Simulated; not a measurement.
Results of a calculation; reference values are marked as such.
Species: neutral astatine. Configuration: [Hg] 6p5 (the NIST ground configuration). Level of theory: scalar-relativistic Kohn-Sham, LDA (Slater exchange, Perdew-Wang correlation), spin-polarised, spherical densities, point nucleus; open shells are filled with parallel spins first (spin-orbit coupling, left out, can overturn this in heavy ions) (a radial shooting solver on a logarithmic mesh with Libxc functionals).

X-ray form factor f0, the Fourier transform of the density (f0(0) = 85):

sin(theta)/lambda (1/angstrom)  f0 (electrons)
0.05                                    83.656
0.1                                     80.230
0.15                                    75.913
0.2                                     71.555
0.25                                    67.478
0.3                                     63.713
0.4                                     56.947
0.5                                     51.043
0.6                                     45.961
0.8                                     37.926
1                                       31.810
1.25                                    25.769
1.5                                     21.204
2                                       15.843

Cost: the run behind this needed 0.42 s (wall time) on one thread (processor not recorded).
